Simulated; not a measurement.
The oxygen ion O4+, configuration 1s1 2s2 3d1 (not the ground configuration).

Calculated with a radial shooting solver on a logarithmic mesh with Libxc functionals: Dirac Kohn-Sham, PBEsol, spin-unpolarised, spherical densities, finite nucleus; open shells fill j = l - 1/2 first; Fermi nuclear charge, rms radius 2.6991 fm.

Energy parts (hartree):
total: -44.91832
kinetic: 44.90092
electron-nucleus: -95.90711
Hartree: 9.60617
exchange-correlation: -3.51831

Orbitals (lengths in bohr, moments of r in powers of bohr):
| orbital | occ. | eigenvalue (hartree) | <r^2> | <r^4> |
|---|---|---|---|---|
| 1s1/2 | 1 | -26.04923 | 0.04895 | 0.006127 |
| 2s1/2 | 2 | -4.50127 | 0.8470 | 1.218 |
| 2p1/2 | 0 | -4.11842 | 0.6756 | 0.8925 |
| 2p3/2 | 0 | -4.11419 | 0.6769 | 0.8957 |
| 3s1/2 | 0 | -1.54336 | 5.383 | 42.46 |
| 3d3/2 | 1 | -1.26990 | 4.289 | 31.04 |
| 3d5/2 | 0 | -1.26971 | 4.290 | 31.06 |
| 4d3/2 | 0 | -0.64434 | 19.42 | 546.8 |
| 4d5/2 | 0 | -0.64426 | 19.43 | 547.0 |
| 4f5/2 | 0 | -0.60042 | 15.55 | 361.9 |
| 4f7/2 | 0 | -0.60040 | 15.55 | 361.9 |

The highest occupied level is 3d3/2 at -34.556 eV. The configuration is held as typed, so some empty levels lie below it. Summed over all electrons, <r^2> = 6.032 bohr^2, which gives a Langevin (diamagnetic) susceptibility term of -4.78 x 10^-6 cm^3/mol. The density falls to 0.001 e/bohr^3 at r = 3.16 bohr.

Cost: the calculation behind this needed 0.05 s of wall time on one thread (processor not recorded).
